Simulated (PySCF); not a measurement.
H2Al2Br4, singlet, geometry from GFN2-xTB (such geometries of metal compounds can be far from the true shape). Base run: DF-R2SCAN/STO-3G (PySCF).

Here is a job for PySCF.
```python
from pyscf import gto, scf, dft

mol = gto.Mole()
mol.atom = '''
    Al    1.338832   -0.003249    0.005121
    Al   -1.338832    0.003249   -0.005121
    H     0.002894    1.187589   -0.003176
    Br    2.184071    0.000194    2.062683
    Br    2.199759   -0.010831   -2.045915
    H    -0.002894   -1.187589    0.003176
    Br   -2.199759    0.010831    2.045915
    Br   -2.184071   -0.000194   -2.062683
'''
mol.basis = 'sto-3g'
mol.charge = 0
mol.spin = 0
mol.verbose = 4
mol.build()

mf = dft.RKS(mol)
mf.xc = 'r2scan'
mf = mf.density_fit(auxbasis='def2-universal-jkfit')
mf.kernel()
```

The base run was repeated with changes; each row names its change, and settings that it needs were set with it.

| change | ΔE vs base (mEh) | grid points | electrons on the grid | outcome |
|---|---|---|---|---|
| base | 0.000 | 139672 | 168.00005 | converged |
| grids.becke_scheme = stratmann | 0.086 | 139672 | 168.00003 | converged |
| grids.atom_grid = (50, 194) | 14.562 | 50504 | 167.99950 | converged |
| grids.level = 0 | -224.0 | 14280 | 168.00375 | converged |
| grids.atom_grid = (75, 302) | -7.208 | 109272 | 168.00008 | converged |
| grids.atom_grid = (150, 974) | -0.870 | 596304 | 168.00000 | converged |
| grids.prune = off | 0.000 | 255880 | 168.00005 | converged |
| grids.radi_method = gauss_chebyshev | -3.814 | 137824 | 168.00005 | converged |
| grids.atom_grid = (99, 590) | -0.434 | 239232 | 168.00001 | converged |
| grids.prune = dft.gen_grid.sg1_prune | - | - | - | input refused |
| small_rho_cutoff = 0 | 0.000 | 139672 | 168.00005 | converged |

- grids.prune = dft.gen_grid.sg1_prune: ended with `IndexError: index 35 is out of bounds for axis 0 with size 19`
